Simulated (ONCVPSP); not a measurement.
**Wu-Cohen ONCV dataset for H, scalar-relativistic all-electron reference.**

Input for ONCVPSP 4.0.1:

```
# ATOM AND REFERENCE CONFIGURATION
# atsym  z   nc   nv     iexc    psfile
  H 1.00    0    1  -118130      upf
#
#   n    l    f
    1    0    1.00
#
# PSEUDOPOTENTIAL AND OPTIMIZATION
# lmax
    0
#
#   l,   rc,      ep,       ncon, nbas, qcut
    0    1.25    0.00    4    9    6.30
#
# LOCAL POTENTIAL
# lloc, lpopt,  rc(5),   dvloc0
    4    5    1.05    6.00
#
# VANDERBILT-KLEINMAN-BYLANDER PROJECTORs
# l, nproj, debl
    0    3    3.70
#
# MODEL CORE CHARGE
# icmod, fcfact, rcfact
    0    0.00    0.00
#
# LOG DERIVATIVE ANALYSIS
# epsh1, epsh2, depsh
   -2.00    5.00    0.02
#
# OUTPUT GRID
# rlmax, drl
    6.00    0.01
#
# TEST CONFIGURATIONS
# ncnf
    1
# nvcnf
#   n    l    f
    1
    1    0    0.50
#
```

Command:

```bash
oncvpsp.x < H.dat > H.out
```

The program printed (shortened: citation, most of the input echo, consistency checks and plot data are left out):

```
ONCVPSP  (Optimized Norm-Conservinng Vanderbilt PSeudopotential)
scalar-relativistic version 4.0.1

#   n    l    f        energy (Ha)
    1    0    1.00    -2.3399212E-01

Reference configufation results
  iterations    19
  all-electron total energy (Ha)   -4.52212119D-01

Begin loop to  construct optimized pseudo wave functions
and semi-local pseudopoentials for all angular momenta

   Wellstate for l =  0  n =  3
     eigenvalue =   3.4660
     asymptotic potential =   3.9660
     half-point radius =  2.5060

   Wellstate for l =  0  n =  4
     eigenvalue =   7.1660
     asymptotic potential =   7.6660
     half-point radius =  2.3773

Calculating optimized projector #   1

 for l=   0

    Fraction of norm inside rc  0.412481
    Optimizing pswf for qcut=   6.29 a_B^-1,  ecut=  19.80 Ha
    Residual kinetic energy error=  5.21D-05 Ha

    Energy error per electron        Cutoff
         Ha          eV             Ha
         0.01000     0.27211        7.02
         0.00100     0.02721       12.96
         0.00010     0.00272       18.20
         0.00001     0.00027       80.72

Calculating optimized projector #   2

 for l=   0

    Fraction of norm inside rc  0.120064
    Optimizing pswf for qcut=   6.29 a_B^-1,  ecut=  19.80 Ha
    Residual kinetic energy error=  9.97D-04 Ha

    Energy error per electron        Cutoff
         Ha          eV             Ha
         0.01000     0.27211       11.13
         0.00100     0.02721       19.73
         0.00010     0.00272       43.95
         0.00001     0.00027      177.10

Calculating optimized projector #   3

 for l=   0

    Fraction of norm inside rc  0.116620
    Optimizing pswf for qcut=   6.29 a_B^-1,  ecut=  19.80 Ha
    Residual kinetic energy error=  2.05D-03 Ha

    Energy error per electron        Cutoff
         Ha          eV             Ha
         0.01000     0.27211       15.03
         0.00100     0.02721       25.17
         0.00010     0.00272       48.89
         0.00001     0.00027      163.96

Construct Vanderbilt / Kleinmman-Bylander projectors

B matrix Hermiticity error, ll=   0
   1   2   -5.9424E-05
   1   3   -2.9229E-05
   2   3    1.1955E-04

  Orthonormal projector coefficients -7.3154E+00 -4.9585E+00 -1.4193E+00

Pseudoatom total energy   -0.451654

Diagnostic tests using Vanderbilt-Kleinman-Bylander pseudopotentials
  1 or more projectors used as specified by nproj input data

   l    rcore       rmatch      e in        delta e   norm test  slope test

   0   1.2512710   1.2892623  -0.2339921  -0.0000023   1.0000191   1.0000206
   0   1.2512710   1.2892623   3.4660079   0.0000383   1.0000995   1.0000995
   0   1.2512710   1.2892623   7.1660079   0.0000779   1.0002597   1.0002597

 Testing for bound ghosts
   n   l    E NL Schr. Eq   E Basis Diag.   E Cutoff

   1   0       -0.233994       -0.200218    284.80

 Testing for highly-localized positive-energy ghosts
       l    <radius>/rc     E Basis Diag.   E Cutoff

Test configuration 0

   n   l     f        eae           eps        diff
   1   0  1.0000   -0.23399212   -0.23399439   -2.27D-06

    Total energies and differences
      AE_ref= -4.52212119D-01  AE_tst= -4.52212119D-01  dif=  0.00D+00
      PS_ref= -4.51654431D-01  PS_tst= -4.51654431D-01  dif= -1.44D-15
      PSP excitation error=  1.44D-15

Test configuration 1

   n   l     f        eae           eps        diff
   1   0  0.5000   -0.45890391   -0.45836903    5.35D-04

    Total energies and differences
      AE_ref= -4.52212119D-01  AE_tst= -2.80123270D-01  dif=  1.72D-01
      PS_ref= -4.51654431D-01  PS_tst= -2.79671113D-01  dif=  1.72D-01
      PSP excitation error=  1.06D-04
```

The run took about 1.1 s on one core of a shared server CPU.
